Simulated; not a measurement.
The numbers below are computed, except where a source is named.
Charge is removed step by step from the 5p down level of At11+, starting from [Kr] 4d10 4f14 5s2 5p(up 3, down 3) 5d6. Level of theory: scalar-relativistic Kohn-Sham, PBE, spin-polarised, spherical densities, finite nucleus; open shells are filled with parallel spins first (spin-orbit coupling, left out, can overturn this in heavy ions); Fermi nuclear charge, rms radius 5.5391 fm (a radial shooting solver on a logarithmic mesh with Libxc functionals).

removed (e),E - E(0) (eV),eigenvalue (eV),E minus straight line (eV)
0,0.000,-287.08,0.000
0.25,72.457,-293.03,-2.239
0.5,146.40,-299.01,-2.988
0.75,221.84,-304.99,-2.243
1,298.78,-311.00,0.000

Removing the whole electron costs 298.78 eV by Delta-SCF, against 287.08 eV from minus the eigenvalue at the starting occupation. Slater's transition state (half an electron removed) gives 299.01 eV. Integrating minus the eigenvalue over the occupation (Janak's theorem) gives 299.02 eV. In this scalar-relativistic scheme the density is built from large components alone, so the theorem holds only approximately. The mean slope of the eigenvalue, de/dn, is 23.9 eV per electron.

Cost: 5 timed runs behind this took 0.2 to 0.21 s of wall time each (median 0.2 s), on one thread (processor not recorded).
